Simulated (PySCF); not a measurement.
C4H5FSi. Atoms are numbered in the order given.

```xyz
11

C      0.4685    -3.1723     0.0000
C      0.1964    -1.9902     0.0000
C     -0.1205    -0.5996     0.0000
F     -1.4487    -0.3514     0.0000
C      0.7433     0.4270     0.0000
Si     0.1889     2.2211     0.0000
H      0.7102    -4.2189     0.0000
H      1.8046     0.1654     0.0000
H     -0.6259     2.5250    -1.2107
H     -0.6259     2.5250     1.2107
H      1.4049     3.0822     0.0000
```
Charge 0, spin multiplicity 1.

Geometry optimised at B3LYP-D3(BJ)/def2-SVP. The structure was generated by enumeration; whether it is a known compound was not checked.

Method: PBE/def2-TZVP in PySCF.

ESP charges are fitted to the potential on shells at 1.4 to 2.0 van der Waals radii. Atomic charges (e):

```
atom  ESP fit  meta-Löwdin  Mulliken    IAO
----  -------  -----------  --------  -----
C1      -0.33        -0.16     -0.07  -0.19
C2      -0.09        -0.04     -0.02  -0.04
C3       0.39         0.29      0.12   0.29
F4      -0.14        -0.24     -0.15  -0.24
C5      -0.42        -0.39     -0.29  -0.47
Si6      0.20         0.43      0.16   0.57
H7       0.30         0.18      0.18   0.21
H8       0.20         0.15      0.14   0.18
H9      -0.04        -0.07     -0.01  -0.10
H10     -0.04        -0.07     -0.01  -0.10
H11     -0.04        -0.08     -0.02  -0.11
```

Computed Mayer and Wiberg (Löwdin basis) orders of the bonds:
```tsv
bond	Mayer	Wiberg
C1–C2	2.61	2.86
C2–C3	1.26	1.30
C3–F4	1.08	1.69
C3–C5	1.78	1.91
C5–Si6	0.99	1.15
C1–H7	0.99	0.91
C5–H8	0.92	0.82
Si6–H9	0.94	0.95
Si6–H10	0.94	0.95
Si6–H11	0.95	0.95
```
